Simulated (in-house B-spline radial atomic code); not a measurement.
The outermost shell (largest non-relativistic mean radius) with and without relativity; Dirac values are averaged over j. Computed with an all-electron radial atomic-structure program (B-spline basis): non-relativistic Hartree-Fock and Dirac-Hartree-Fock, averages of the configuration (point nuclei without relativity, finite nuclei with it).

For ions that NIST doesn't list, the configuration is carried over from the isoelectronic series.

```csv
ion,configuration,outermost shell,radius non-relativistic (bohr),radius Dirac (bohr),radius change (%),level non-relativistic (eV),level Dirac (eV),spin-orbit splitting (eV)
Lr+,[Rn] 5f14 7s2,7s,3.9452,3.3248,-15.726,-11.091,-13.297,-
Rf+,[Rn] 5f14 6d1 7s2,7s,3.8024,3.1536,-17.063,-11.582,-14.349,-
Db+,[Rn] 5f14 6d2 7s2,7s,3.6822,3.0106,-18.24,-12.017,-15.317,-
Sg+,[Rn] 5f14 6d3 7s2,7s,3.5783,2.8863,-19.339,-12.412,-16.24,-
Bh+,[Rn] 5f14 6d4 7s2,7s,3.4868,2.7757,-20.394,-12.774,-17.138,-
Hs+,[Rn] 5f14 6d5 7s2,7s,3.4051,2.6756,-21.424,-13.110,-18.025,-
Mt+,[Rn] 5f14 6d6 7s2,7s,3.3312,2.5839,-22.435,-13.424,-18.909,-
Ds+,[Rn] 5f14 6d7 7s2,7s,3.264,2.499,-23.438,-13.720,-19.799,-
Rg+,[Rn] 5f14 6d9 7s1,7s,3.3524,2.4506,-26.901,-13.058,-20.358,-
Cn+,[Rn] 5f14 6d10 7s1,7s,3.2944,2.3741,-27.937,-13.290,-21.268,-
Fl+,[Rn] 5f14 6d10 7s2 7p1,7p,3.4295,3.1717,-7.5182,-12.317,-13.181,5.2775
```

Timing: 22 timed runs behind this needed 0.13 to 3.8 s of wall time each (median 1.1 s), on one thread (processor not recorded).
